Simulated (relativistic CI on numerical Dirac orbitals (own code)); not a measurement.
# Calculated levels, At10+

Calculated at this level of theory: Dirac-Coulomb-Breit CI, orbitals from a KLI potential per configuration, a model potential for QED, unscaled Slater integrals (own radial code, finite nucleus).

Configuration list (outside the closed core [Kr] 4d10 4f14): 5s2 5p6 5d7, 5s2 5p6 5d6 6s, 5s2 5p6 5d6 5f, 5s2 5p5 5d8, 5s2 5p6 5d6 6p, 5s2 5p6 5d6 5g, 5s2 5p6 5d5 6s 6p, 5s2 5p6 5d5 5f 6s, 5s 5p6 5d8, 5s2 5p6 5d6 6d, 5s2 5p5 5d7 5f, 5s2 5p6 5d6 7s, 5s2 5p6 5d6 7p, 5s2 5p6 5d6 6f, 5s2 5p5 5d7 5g, 5s2 5p5 5d7 6s, 5s2 5p6 5d6 8s, 5s 5p6 5d7 5f, 5s2 5p6 5d6 8p, 5s2 5p6 5d6 7f, 5s2 5p6 5d5 6s2, 5s2 5p6 5d4 5f 6s2, 5s2 5p6 5d4 6s2 6p, 5s2 5p6 5d4 5g 6s2, 5p6 5d9, 5p5 5d10. Double excitations out of closed p, d and f shells are left out; levels of such configurations are missing from the list, as are those of other unlisted configurations, and high levels can miss mixing partners. These lack a partner that the ground configuration has and come out too high: 5s2 5p5 5d7 5f, 5s2 5p5 5d7 5g, 5s2 5p5 5d7 6s.

The lowest level is 5s2 5p6 5d7 4F_9/2, with 72 % of that term; Hund's rules for 5s2 5p6 5d7 give 4F with J = 9/2, in agreement.

| No. | Configuration | Term | J | E (eV) | % | Landé g |
| --- | --- | --- | --- | --- | --- | --- |
| 1 | 5s2 5p6 5d7 | 4F | 9/2 | 0.0000 | 72 | 1.267 |
| 2 | 5s2 5p6 5d7 | 2P | 3/2 | 2.2719 | 46 | 1.206 |
| 3 | 5s2 5p6 5d7 | 2D | 5/2 | 3.0942 | 39 | 1.222 |
| 4 | 5s2 5p6 5d7 | 4F | 7/2 | 3.8705 | 91 | 1.211 |
| 5 | 5s2 5p6 5d7 | 2G | 9/2 | 5.4854 | 42 | 1.096 |
| 6 | 5s2 5p6 5d7 | 4F | 3/2 | 5.5278 | 45 | 0.933 |
| 7 | 5s2 5p6 5d7 | 4P | 5/2 | 5.7262 | 63 | 1.400 |
| 8 | 5s2 5p6 5d7 | 4P | 1/2 | 6.3765 | 57 | 1.829 |
| 9 | 5s2 5p6 5d7 | 2H | 11/2 | 6.8351 | 99 | 1.090 |
| 10 | 5s2 5p6 5d7 | 2G | 7/2 | 7.5573 | 67 | 0.973 |
| 11 | 5s2 5p6 5d7 | 2F | 5/2 | 8.9760 | 77 | 0.937 |
| 12 | 5s2 5p6 5d7 | 2D | 5/2 | 9.6961 | 52 | 1.151 |
| 13 | 5s2 5p6 5d7 | 4P | 3/2 | 9.7489 | 37 | 1.101 |
| 14 | 5s2 5p6 5d7 | 2H | 9/2 | 10.9490 | 63 | 0.988 |
| 15 | 5s2 5p6 5d7 | 2P | 1/2 | 10.9596 | 57 | 1.505 |
| 16 | 5s2 5p6 5d7 | 2D | 3/2 | 11.8628 | 70 | 0.962 |
| 17 | 5s2 5p6 5d7 | 2F | 7/2 | 11.9610 | 69 | 1.083 |
| 18 | 5s2 5p6 5d7 | 2D | 5/2 | 16.3065 | 81 | 1.172 |
| 19 | 5s2 5p6 5d7 | 2D | 3/2 | 16.6048 | 72 | 0.859 |
| 20 | 5d6(5D) 6s | 6D | 9/2 | 43.6668 | 66 | 1.463 |
| 21 | 5d6(3P) 6s | 4P | 5/2 | 45.3595 | 38 | 1.542 |
| 22 | 5d6(5D) 6s | 6D | 7/2 | 45.3995 | 35 | 1.337 |
| 23 | 5d6(5D) 6s | 6D | 3/2 | 46.2808 | 36 | 1.476 |
| 24 | 5d6(5D) 6s | 6D | 1/2 | 47.2122 | 58 | 2.913 |
| 25 | 5d6(5D) 6s | 6D | 7/2 | 47.2339 | 51 | 1.389 |
| 26 | 5d6(3G) 6s | 4G | 9/2 | 48.4865 | 24 | 1.210 |
| 27 | 5d6(5D) 6s | 6D | 3/2 | 48.6356 | 33 | 1.377 |
| 28 | 5d6(5D) 6s | 4D | 5/2 | 48.8317 | 45 | 1.352 |
| 29 | 5d6(5D) 6s | 4D | 7/2 | 49.4123 | 40 | 1.067 |
| 30 | 5d6(3G) 6s | 4G | 11/2 | 49.6410 | 49 | 1.196 |
| 31 | 5d6(5D) 6s | 4D | 1/2 | 49.6841 | 56 | 0.644 |
| 32 | 5d6(3H) 6s | 4H | 13/2 | 49.8150 | 79 | 1.199 |
| 33 | 5d6(3G) 6s | 2G | 9/2 | 50.8082 | 37 | 1.058 |
| 34 | 5d6(3F) 6s | 4F | 5/2 | 50.9239 | 43 | 1.085 |
| 35 | 5d6(3H) 6s | 2H | 11/2 | 51.0180 | 48 | 1.074 |
| 36 | 5d6(3F) 6s | 4F | 3/2 | 51.2063 | 60 | 0.670 |
| 37 | 5d6(3F) 6s | 4F | 7/2 | 51.2454 | 30 | 1.159 |
| 38 | 5d6(3D) 6s | 4D | 5/2 | 51.5839 | 37 | 1.090 |
| 39 | 5d6(3P) 6s | 4P | 5/2 | 52.0954 | 31 | 1.320 |
| 40 | 5d6(3D) 6s | 4D | 3/2 | 52.3274 | 57 | 1.287 |
| 41 | 5d6(3D) 6s | 4D | 1/2 | 52.9192 | 51 | 1.188 |
| 42 | 5d6(3G) 6s | 4G | 9/2 | 53.0089 | 40 | 1.119 |
| 43 | 5d6(3G) 6s | 4G | 7/2 | 53.2895 | 31 | 0.955 |
| 44 | 5d6(3D) 6s | 4D | 5/2 | 53.3300 | 41 | 1.291 |
| 45 | 5d6(3P) 6s | 4P | 1/2 | 53.5074 | 47 | 2.022 |

Energies count from the lowest computed level. Percentages are summed over parent terms; the parents shown are those of the largest component, closed shells are left out there.

The mean weight of the leading LS term, summed over parents, in these 45 levels is 53 %, and that of the leading jj configuration (from the same eigenvectors) 80 %, so jj coupling describes them better and the LS labels are nominal.

At this charge energies of transitions that change n are usually good to better than 1 %, and those within a shell (Δn = 0) to a few per cent. Terms inside the open d or f shell come out 10 to 20 % too wide with unscaled integrals. Levels and lines within the n = 5 or 6 shells can be off by up to 10 % or somewhat more, and those that change n by about 2 %, since core polarisation is missing.

LS names give the leading component of a level, which can be under half, so a name can repeat, a term be missing and a line seem to break the LS rules.

Run time: the calculation behind this needed 7.8 s of wall time on one thread of Arm Neoverse V2. The host was shared with other jobs.
